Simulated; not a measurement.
Reactions of C4H8O2 (`C=COCCO`).

Gas-phase electronic energies from the program, PBE0-D4/def2-TZVP geometries. CCSD(T)/CBS adds triple-zeta CCSD(T) − MP2 to the extrapolated MP2 energy (def2 sets, frozen cores). This one scheme is used for every species. DFT in def2-TZVPP. B3LYP here is the variant with VWN-RPA as its local correlation; programs differ in this. For Se outer-core shells are correlated without core-valence functions, which leaves a few kJ/mol of doubt a bond. Scalar relativity is left out up to krypton. One conformer a species, not always the lowest.

```
                                       reaction  CCSD(T)/CBS(def2) (kcal/mol)
            `C=COCCO` + `BO` → `BOCO` + `C=COC`                             ?
   `C=COCCO` + `OC[SeH]` → `C=C[Se]CO` + `OCCO`                          -3.2
      `C=COCCO` + `C=CCO` → `C=CCOC=C` + `OCCO`                           0.9
`C=COCCO` + `O[SiH2]S` → `OCO[SiH2]S` + `C=COC`                           7.7
```

(1) Fill in the missing values. (An estimate is asked.)

Largest T1 diagnostic: 0.014, for `BO`.

Results:

(1) The calculation gave: `C=COCCO` + `BO` → `BOCO` + `C=COC`: +8.2 kcal/mol.

Wall times of runs on species here: PBE0-D4/def2-TZVP vibrational analysis (8 runs), 13 s to 8.1 min each. They ran on 2 to 4 threads of various AMD EPYC, Arm Neoverse and Intel Xeon processors (where recorded). Some shared hosts; development build.
